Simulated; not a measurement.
Reactions of C₂H₆F₂Si₂ (`F[SiH](F)C=C[SiH3]`).

Program: an electronic-structure code. Geometries: PBE0-D4/def2-TZVP. ΔE: electronic, gas phase. CCSD(T)/CBS is the MP2 limit (def2-TZVPP, def2-QZVPP) plus CCSD(T) − MP2 in def2-TZVPP, frozen cores. This one scheme is used for every species, atoms too. Double bonds are as drawn, so ΔE can hold a change between cis and trans. Functionals use def2-TZVPP. B3LYP here is the variant with VWN-RPA as its local correlation; programs differ in this. Open shells (•) are unrestricted, without spin–orbit coupling. Spin–orbit coupling would lower the free atoms: a little for C, F, Si. Elements past krypton have def2 core potentials. Bonds to Ge, I, Se are less sure, by a few kJ/mol each and by 10 to 20 or more in all where they break to atoms, as the def2 sets lack core-valence functions. Scalar relativity is left out up to krypton. One conformer a species, not always the lowest.

```
                                                                                    reaction  MP2/CBS(def2) (kcal/mol)  B3LYP-D4 (kcal/mol)  r2SCAN-D4 (kcal/mol)  CCSD/CBS(def2) (kcal/mol)
                                   `F[SiH](F)/C=C\[SiH3]` + HI → `[SiH3]/C=C/I` + `F[SiH2]F`                       6.2                  9.6                   9.5                        9.0
                                  `F[SiH](F)/C=C\[SiH3]` + H₂S → `[SiH3]/C=C\S` + `F[SiH2]F`                       7.9                  8.9                   8.1                       10.2
          `F[SiH](F)/C=C\[SiH3]` + `[OH][GeH2][OH]` → `[OH][GeH2][O][SiH3]` + `C=C[SiH](F)F`                     -27.9                -27.3                 -26.7                      -28.5
                                         `F[SiH](F)/C=C\[SiH3]` → 2 C• + 2 F• + 6 H• + 2 Si•                    1126.5               1100.5                1104.5                     1091.5
                                          `F[SiH](F)/C=C\[SiH3]` → `F/C=C/[SiH3]` + `F[SiH]`                     107.0                 96.8                 102.4                      100.8
`F[SiH](F)/C=C\[SiH3]` + `C[O][GeH]([OH])[Cl]` → `C[O][GeH]([Cl])[O][SiH3]` + `C=C[SiH](F)F`                     -27.4                -26.8                 -25.6                      -27.8
                     `F[SiH](F)/C=C\[SiH3]` + `O[SiH2]O` → `O[SiH2]O[SiH](F)F` + `C=C[SiH3]`                     -33.5                -33.0                 -32.7                      -34.5
                              `F[SiH](F)/C=C\[SiH3]` + H₂Se → `F[SiH](F)[SeH]` + `C=C[SiH3]`                     -15.9                -13.5                 -14.6                      -14.9
```

Question: Give the CCSD(T)/CBS values in the same order. (Best estimate.)

Answer: The calculation gave: 8.4, 9.5, -27.6, 1106.3, 101.1, -27.0, -33.4, -14.7 kcal/mol.

Largest T1 diagnostic: 0.015, for `F[SiH]`.

Wall times of runs on species here (2 to 13 atoms): PBE0-D4/def2-TZVPP single point (18 runs), 0.25 to 6 s each on 2 to 4 threads, plus one NVIDIA H100 GPU for 2 of the runs; B3LYP-D4/def2-TZVPP single point (18 runs), 0.25 to 7.5 s each on 2 to 4 threads, plus one NVIDIA H100 GPU for 2 of the runs; CCSD(T)/def2-QZVPP single point (5 runs), 2.6 to 11 s each on 2 to 4 threads; MP2/def2-QZVPP single point (13 runs), 3.5 to 32 s each on 2 to 4 threads, plus one NVIDIA H100 GPU for 2 of the runs; CCSD(T)/def2-TZVPP single point (18 runs), 0.3 s to 3.7 min each on 2 to 4 threads, plus one NVIDIA H100 GPU for 2 of the runs; PBE0-D4/def2-TZVP vibrational analysis (13 runs), 2.9 s to 3.5 min each on 2 to 4 threads. They ran on various AMD EPYC, Arm Neoverse and Intel Xeon processors (where recorded). Some hosts and some GPUs were shared with other jobs. The program was a development build.
